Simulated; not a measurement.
# A geometry optimisation of C3H6BClO with PBE-D3(BJ)/def2-SVP

The starting geometry of this gas-phase singlet was optimised with GFN2-xTB.

| atom | x (Å) | y (Å) | z (Å) |
| --- | --- | --- | --- |
| C | -0.0252 | -0.6059 | 1.5100 |
| C | 1.1865 | -0.4883 | -0.1615 |
| C | -0.1869 | -1.0989 | 0.0758 |
| B | -1.2347 | 0.4762 | 1.5084 |
| Cl | -1.5531 | -0.0932 | -0.4949 |
| O | 1.3111 | -0.1194 | 1.2036 |
| H | -2.2224 | 0.1437 | 2.0489 |
| H | -0.9583 | 1.6141 | 1.4736 |
| H | 0.0223 | -1.3584 | 2.3001 |
| H | 1.2120 | 0.3753 | -0.8340 |
| H | 1.9557 | -1.2074 | -0.4645 |
| H | -0.3595 | -2.1379 | -0.1933 |

Q: Predict what it relaxes into with PBE-D3(BJ)/def2-SVP.

A: A bond breaks, leaving `B[C@@H]1OC[C@@H]1Cl`. Contacts that open: B4–Cl5 (2.11 → 2.70 Å).

The energy falls by 0.32 eV over 14 steps:

```csv
step,E − E(last) (eV)
1,0.320
2,0.161
4,0.032
5,0.015
7,0.003
8,0.001
10,0.000
11,0.000
13,0.000
14,0.000
```

Final geometry (Å):

```xyz
12

C    -0.0269   -0.5007    1.4621
C     1.2173   -0.5283   -0.1955
C    -0.2063   -1.0460    0.0335
B    -1.2164    0.4867    1.7765
Cl   -1.5054   -0.0958   -0.8447
O     1.2671    0.0781    1.1041
H    -2.2863   -0.0033    2.0837
H    -1.0521    1.6882    1.8096
H     0.0868   -1.3095    2.2252
H     1.3387    0.1981   -1.0281
H     1.9612   -1.3526   -0.3200
H    -0.4300   -2.1147   -0.1344
```

The end wasn't checked by frequencies. Run with an electronic-structure code, 72 s on 2 threads of AMD EPYC (Zen 3), with other jobs on the host.
